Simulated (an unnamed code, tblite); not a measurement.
Cost and result up the ladder for WCp(SnMe3)(CO)3 (C11H14O3SnW) (30 atoms). Total charge 0; singlet. Geometry: PBE-D4/def2-SVP.

```xyz
30

W    -0.0601    0.7764    1.1651
C    -2.0051   -0.5862    0.7910
C    -2.4148    0.7892    0.8013
C    -2.1511    1.3208    2.1040
C    -1.5706    0.2686    2.9018
C    -1.4836   -0.9052    2.0885
H    -2.1182   -1.2852   -0.0459
H    -2.8639    1.3303   -0.0398
H    -2.3766    2.3385    2.4427
H    -1.2754    0.3453    3.9547
H    -1.0946   -1.8815    2.4011
Sn    0.7405   -0.5121   -1.3017
C     2.7126    0.0813   -1.9864
C     0.7174   -2.6737   -0.9759
C    -0.7401    0.0096   -2.8233
H     2.9573   -0.4411   -2.9319
H     3.4647   -0.1818   -1.2188
H     2.7308    1.1742   -2.1574
H     1.4169   -2.9282   -0.1566
H    -0.2985   -3.0237   -0.7087
H     1.0417   -3.1874   -1.9030
H    -1.7484   -0.3411   -2.5292
H    -0.7603    1.1088   -2.9520
H    -0.4618   -0.4640   -3.7860
C     1.6297   -0.2401    1.3994
O     2.5899   -0.8853    1.6027
C     0.9693    2.0855    2.2485
O     1.5438    2.8575    2.9112
C     0.3681    2.1132   -0.2382
O     0.5403    2.9374   -1.0573
```

The unnamed code on 2 threads of AMD EPYC 7R13 on a shared host and a share (18 GiB) of an NVIDIA H100 80GB HBM3; xTB runs through tblite. Times are rough, summed over both states, and most runs start from the orbitals of an earlier one. ωB97X-V/def2-TZVP serves as the yardstick here, not as an exact answer. The other state is a triplet at its own geometry.

In the def2 sets Sn, W take a core potential; there is no spin–orbit coupling. The xTB rows come from tblite. Single mean-field runs in def2-TZVP are fitted with def2-universal-jkfit.

xTB has no spin-polarisation term.

| level | functions | wall time | triplet − singlet (eV) | difference from ωB97X-V/def2-TZVP (eV) |
| --- | --- | --- | --- | --- |
| GFN1-xTB | 102 | – | 2.18 | -0.29 |
| GFN2-xTB | 88 | – | 1.80 | -0.67 |
| PBE-D4/def2-TZVP (with forces) | 608 | 11 s | 2.32 | -0.15 |
| BHLYP-D4/def2-TZVP | 608 | 12 s | 2.32 | -0.15 |
| PBE0-D4/def2-TZVP | 608 | 12 s | 2.41 | -0.06 |
| r2SCAN-D4/def2-TZVP (with forces) | 608 | 14 s | 2.30 | -0.17 |
| CAM-B3LYP-D4/def2-TZVP | 608 | 17 s | 2.33 | -0.13 |
| ωB97X-V/def2-TZVP | 608 | 27 s | 2.47 | 0.00 |
